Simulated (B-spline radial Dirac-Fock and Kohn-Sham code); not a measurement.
**Two-hole binding energies of Lr⁷⁺**

System: Lr⁷⁺ in the configuration [Rn] 5f10.

Model: Dirac-Fock ΔSCF + Breit + QED. Program: a B-spline atomic structure program. U is the two-hole binding energy less the two single-hole energies, the effective repulsion of the holes after relaxation. Each two-hole energy is an average over J within one jj subconfiguration.

| holes | E(a) (eV) | E(b) (eV) | E(ab) (eV) | U (eV) |
| --- | --- | --- | --- | --- |
| 1s⁻² | 153077.3 | 153077.3 | 308709.2 | 2554.7 |
| 1s⁻¹ 3p3/2⁻¹ | 153077.3 | 5994.0 | 159250.7 | 179.4 |
| 1s⁻¹ 3d3/2⁻¹ | 153077.3 | 5301.8 | 158553.5 | 174.4 |
| 2s⁻² | 30214.2 | 30214.2 | 60832.6 | 404.3 |
| 2s⁻¹ 2p1/2⁻¹ | 30214.2 | 29224.5 | 59834.9 | 396.3 |
| 2p1/2⁻¹ 2p3/2⁻¹ | 29224.5 | 22480.1 | 52111.9 | 407.3 |
| 2s⁻¹ 3d3/2⁻¹ | 30214.2 | 5301.8 | 35685.3 | 169.3 |
| 2p1/2⁻¹ 3p3/2⁻¹ | 29224.5 | 5994.0 | 35376.5 | 158.0 |
| 3d5/2⁻² | 5003.1 | 5003.1 | 10126.4 | 120.3 |
| 4d3/2⁻² | 1317.8 | 1317.8 | ? | ? |
| 4d3/2⁻¹ 4d5/2⁻¹ | 1317.8 | 1239.8 | 2606.1 | 48.5 |
| 4d5/2⁻² | 1239.8 | 1239.8 | 2526.9 | 47.2 |
| 5p1/2⁻¹ 5p3/2⁻¹ | 549.3 | 431.5 | 1008.5 | 27.8 |
| 5d3/2⁻² | 295.6 | 295.6 | 617.0 | 25.9 |

Q: Give the missing two-hole energy and U.

A: E(ab) = 2684.0 eV and U = 48.5 eV.

Run: 41 s of CPU time on 1 thread of Intel(R) Xeon(R) 6975P-C (shared host), peak memory 0.63 GiB.

Values without a named source are computed, but for edge energies of neutral atoms, which are taken from tables.
